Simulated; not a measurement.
Relaxation of [CCl2]+ (start shape: bent 150). Method: B3LYP (VWN5)-D3(BJ)/def2-TZVP, unrestricted as run.

Input:
```yaml
crystal:
  periodic: [false, false, false]
  atoms:
    - { symbol: C, position_ang: [0.0, 0.0, -0.3176] }
    - { symbol: Cl, position_ang: [1.778, 0.0, 0.1588] }
    - { symbol: Cl, position_ang: [-1.778, 0.0, 0.1588] }
basis:
  gaussian: { orbitals: def2-TZVP }
hamiltonian:
  xc: b3lyp5
  dispersion: d3bj
total_charge: 1
magnetization:
  spin_polarized: true
  initial_magnetization: 1
relax:
  f_tol: 0.004
  max_steps: 150
  escape_saddle: false
```

Output:

```
[...]
integrals: 0.03 GiB planned
706 factors; their error is unknown
mean field: 0.42 GiB planned
mean field evaluation 1: about -26065.1724 eV, gradient 1.4e1 eV
mean field evaluation 2: about -26064.4991 eV, gradient 1.8e1 eV
mean field evaluation 4: about -26066.2303 eV, gradient 7.9e-1 eV
mean field evaluation 8: about -26066.3102 eV, gradient 1.3e-1 eV
mean field evaluation 16: about -26066.3105 eV, gradient 3.4e-4 eV
mean field -26066.31049289 eV, -957.9192422338 hartree, gradient 2.3e-5 eV, S^2 0.764621; 1 other end points of the search recorded, 0 dependent functions left out
the calculation of the forces begins
reference -26066.31069699 eV, -957.9192497346 hartree; 20, 19 occupied and 85, 86 virtual orbitals, 706 factors
relax step   1: F+E_penalty+E_count = -26066.41561425 eV  Δ(F+E_penalty+E_count) = +0.000e0 eV  max|allowed force component| = 4.777e0 eV/Å  Δτ_max = 0.0000 Å  (49 SCF iters, accepted)
these checks for a lower state are left out or cut short: starts, cluster_reference, orbital_swaps, neighbouring_geometries, increment
integrals: 0.03 GiB planned
706 factors; their error is unknown
mean field: 0.42 GiB planned
mean field evaluation 32: about -26067.4539 eV, gradient 2.4e-5 eV
mean field -26067.45388242 eV, -957.9612610240 hartree, gradient 2.2e-5 eV, S^2 0.758892; 0 other end points of the search recorded, 0 dependent functions left out
the calculation of the forces begins
reference -26067.45407862 eV, -957.9612682343 hartree; 20, 19 occupied and 85, 86 virtual orbitals, 706 factors
relax step   2: F+E_penalty+E_count = -26067.56896681 eV  Δ(F+E_penalty+E_count) = -1.153e0 eV  max|allowed force component| = 3.510e0 eV/Å  Δτ_max = 0.1958 Å  (41 SCF iters, accepted)
these checks for a lower state are left out or cut short: starts, cluster_reference, orbital_swaps, neighbouring_geometries, increment
integrals: 0.03 GiB planned
706 factors; their error is unknown
mean field: 0.43 GiB planned
mean field -26067.92507978 eV, -957.9785772078 hartree, gradient 2.4e-5 eV, S^2 0.754861; 0 other end points of the search recorded, 0 dependent functions left out
the calculation of the forces begins
reference -26067.92526336 eV, -957.9785839542 hartree; 20, 19 occupied and 85, 86 virtual orbitals, 706 factors
relax step   3: F+E_penalty+E_count = -26068.04812791 eV  Δ(F+E_penalty+E_count) = -4.792e-1 eV  max|allowed force component| = 2.607e0 eV/Å  Δτ_max = 0.1967 Å  (37 SCF iters, accepted)
these checks for a lower state are left out or cut short: starts, cluster_reference, orbital_swaps, neighbouring_geometries, increment
integrals: 0.03 GiB planned
706 factors; their error is unknown
mean field: 0.42 GiB planned
mean field -26068.04317316 eV, -957.9829170594 hartree, gradient 1.9e-5 eV, S^2 0.755031; 0 other end points of the search recorded, 0 dependent functions left out
the calculation of the forces begins
reference -26068.04336020 eV, -957.9829239328 hartree; 20, 19 occupied and 85, 86 virtual orbitals, 706 factors
relax step   4: F+E_penalty+E_count = -26068.16377956 eV  Δ(F+E_penalty+E_count) = -1.157e-1 eV  max|allowed force component| = 1.068e0 eV/Å  Δτ_max = 0.0831 Å  (38 SCF iters, accepted)
these checks for a lower state are left out or cut short: starts, cluster_reference, orbital_swaps, neighbouring_geometries, increment
integrals: 0.03 GiB planned
706 factors; their error is unknown
mean field: 0.42 GiB planned
mean field -26068.08170201 eV, -957.9843329684 hartree, gradient 2.5e-5 eV, S^2 0.755266; 0 other end points of the search recorded, 0 dependent functions left out
the calculation of the forces begins
reference -26068.08188859 eV, -957.9843398253 hartree; 20, 19 occupied and 85, 86 virtual orbitals, 706 factors
relax step   5: F+E_penalty+E_count = -26068.20264030 eV  Δ(F+E_penalty+E_count) = -3.886e-2 eV  max|allowed force component| = 4.429e-1 eV/Å  Δτ_max = 0.0499 Å  (34 SCF iters, accepted)
these checks for a lower state are left out or cut short: starts, cluster_reference, orbital_swaps, neighbouring_geometries, increment
integrals: 0.03 GiB planned
706 factors; their error is unknown
mean field: 0.42 GiB planned
mean field evaluation 64: about -26068.0873 eV, gradient 3.5e-4 eV
mean field -26068.08726443 eV, -957.9845373837 hartree, gradient 2.1e-5 eV, S^2 0.755411; 0 other end points of the search recorded, 0 dependent functions left out
the calculation of the forces begins
reference -26068.08745170 eV, -957.9845442656 hartree; 20, 19 occupied and 85, 86 virtual orbitals, 706 factors
relax step   6: F+E_penalty+E_count = -26068.20780674 eV  Δ(F+E_penalty+E_count) = -5.166e-3 eV  max|allowed force component| = 6.162e-3 eV/Å  Δτ_max = 0.0106 Å  (35 SCF iters, accepted)
these checks for a lower state are left out or cut short: starts, cluster_reference, orbital_swaps, neighbouring_geometries, increment
integrals: 0.03 GiB planned
706 factors; their error is unknown
mean field: 0.42 GiB planned
mean field -26068.08726604 eV, -957.9845374427 hartree, gradient 2.6e-5 eV, S^2 0.755414; 0 other end points of the search recorded, 0 dependent functions left out
the calculation of the forces begins
reference -26068.08745331 eV, -957.9845443248 hartree; 20, 19 occupied and 85, 86 virtual orbitals, 706 factors
relax step   7: F+E_penalty+E_count = -26068.20780799 eV  Δ(F+E_penalty+E_count) = -1.259e-6 eV  max|allowed force component| = 1.405e-3 eV/Å  Δτ_max = 0.0003 Å  (25 SCF iters, accepted)
integrals: 0.03 GiB planned
706 factors; their error is unknown
mean field: 0.42 GiB planned
mean field -26068.08726604 eV, -957.9845374427 hartree, gradient 2.6e-5 eV, S^2 0.755414; 1 other end points of the search recorded, 0 dependent functions left out
the calculation of the forces begins
reference -26068.08745331 eV, -957.9845443248 hartree; 20, 19 occupied and 85, 86 virtual orbitals, 706 factors
Total energy: -26068.20799527 eV, -957.9889741600 hartree
Atom 0 at    -0.000000     0.000000    -0.400080 Å, force    -0.000000    -0.000000     0.001405 eV/Å
Atom 1 at     1.473272     0.000000     0.200040 Å, force    -0.000255    -0.000000    -0.000703 eV/Å
Atom 2 at    -1.473272    -0.000000     0.200040 Å, force     0.000255     0.000000    -0.000703 eV/Å
Dipole moment:     0.000000     0.000000     0.040119 e Å
```

Vibrations at the relaxed geometry, end of the output:

```
the calculation of the forces begins
reference -26068.08744326 eV, -957.9845439555 hartree; 20, 19 occupied and 85, 86 virtual orbitals, 706 factors
these checks for a lower state are left out or cut short: stability, starts, cluster_reference, orbital_swaps, neighbouring_geometries, increment
integrals: 0.03 GiB planned
706 factors; their error is unknown
mean field: 0.42 GiB planned
mean field -26068.08725777 eV, -957.9845371390 hartree, gradient 1.8e-6 eV, S^2 0.755409; 0 other end points of the search recorded, 0 dependent functions left out
the calculation of the forces begins
reference -26068.08744504 eV, -957.9845440209 hartree; 20, 19 occupied and 85, 86 virtual orbitals, 706 factors
Total energy: -26068.20799527 eV, -957.9889741600 hartree
Atom 0 at     0.000000     0.000000    -0.400080 Å, force    -0.000000    -0.000000     0.001401 eV/Å
Atom 1 at     1.473272     0.000000     0.200040 Å, force    -0.000255    -0.000000    -0.000701 eV/Å
Atom 2 at    -1.473272     0.000000     0.200040 Å, force     0.000255     0.000000    -0.000701 eV/Å
Dipole moment:     0.000000     0.000000     0.040119 e Å
Vibrations: 343.81 737.83 1221.27 cm⁻¹, zero-point energy 0.142762 eV
```

Outcome: the intended bonds are there, in a shape that is bent, 136°; minimum. <S²> = 0.76. Bonds are judged by distance (1.2 times the sum of covalent radii, 1.32 for bridging hydrogen, 1.5 where pieces are held stiffly; atoms across a flat four-ring of two O, N, S or halogen bridges, and doubly bridged s-block atoms, are not joined).
